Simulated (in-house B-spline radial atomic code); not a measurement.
Radial electron density of Cf VI (Cf5+), [Rn] 5f7. Level of theory: Dirac-Kohn-Sham wB97X, spherical fractional occupations, Fermi nucleus of rms radius 5.84348 fm; calculated with a B-spline radial code for spherical atoms.

Caution: exact exchange at fractional occupations of open shells leaves self-interaction of up to several eV.

Columns: r (bohr), 4πr²n(r) (electrons per bohr), bar.

```
0.000254    5.122 #
0.000315    7.003 ##
0.000391    9.497 ##
0.000486    12.81 ###
0.000604    17.13 ####
 0.00075     22.7 #####
0.000932    29.84 #######
 0.00116    38.91 #########
 0.00144    49.97 ###########
 0.00179    63.38 ##############
 0.00222    78.82 ##################
 0.00276    96.23 ######################
 0.00342    114.2 ##########################
 0.00425    131.7 ##############################
 0.00528    146.4 #################################
 0.00656    155.7 ####################################
 0.00815    157.9 ####################################
  0.0101    153.1 ###################################
  0.0126      144 #################################
  0.0156    137.5 ###############################
  0.0194    140.8 ################################
  0.0241      157 ####################################
    0.03    179.6 #########################################
  0.0372    192.5 ############################################
  0.0462    184.5 ##########################################
  0.0574      164 #####################################
  0.0713    157.7 ####################################
  0.0886    176.5 ########################################
    0.11    189.8 ###########################################
   0.137    164.4 ######################################
    0.17    127.2 #############################
   0.211    126.3 #############################
   0.262    141.1 ################################
   0.326    117.6 ###########################
   0.404    72.52 #################
   0.502    50.67 ############
   0.624    47.04 ###########
   0.775    37.73 #########
   0.963     25.3 ######
     1.2     16.9 ####
    1.49    10.57 ##
    1.85    4.998 #
    2.29    1.566 
    2.85   0.2704 
    3.54  0.02631 
     4.4  0.00113 
    5.46 2.316e-05
```

On this grid the curve has 4 maxima, near 0.00815, 0.0372, 0.11, 0.262 bohr.

The 6p1/2 radial function P(r) = rR(r), positive near the nucleus, with its small component Q(r) (sign convention: Q ≈ (P' + κP/r)/2c):

| r (bohr) | P | Q |
| --- | --- | --- |
| 0.000204 | 0.004093 | 0.01096 |
| 0.000315 | 0.006256 | 0.01496 |
| 0.000486 | 0.009169 | 0.02017 |
| 0.00075 | 0.01329 | 0.02689 |
| 0.00116 | 0.01937 | 0.03541 |
| 0.00179 | 0.02856 | 0.04569 |
| 0.00276 | 0.04276 | 0.05725 |
| 0.00425 | 0.06474 | 0.06854 |
| 0.00656 | 0.09795 | 0.07626 |
| 0.0101 | 0.1427 | 0.07459 |
| 0.0156 | 0.1894 | 0.0564 |
| 0.0241 | 0.2006 | 0.01879 |
| 0.0372 | 0.1078 | -0.02547 |
| 0.0574 | -0.1172 | -0.04322 |
| 0.0886 | -0.2812 | -0.01112 |
| 0.137 | -0.01941 | 0.02886 |
| 0.211 | 0.3853 | 0.01109 |
| 0.326 | -0.02371 | -0.02108 |
| 0.502 | -0.5697 | -0.003057 |
| 0.775 | 0.2228 | 0.01412 |
| 1.2 | 1.026 | 0.004125 |
| 1.85 | 0.6396 | -0.001762 |
| 2.85 | 0.1209 | -0.0006888 |
| 4.4 | 0.005016 | -3.901e-05 |

Run time: the run behind this took 11 s (wall time) on one thread (processor not recorded).
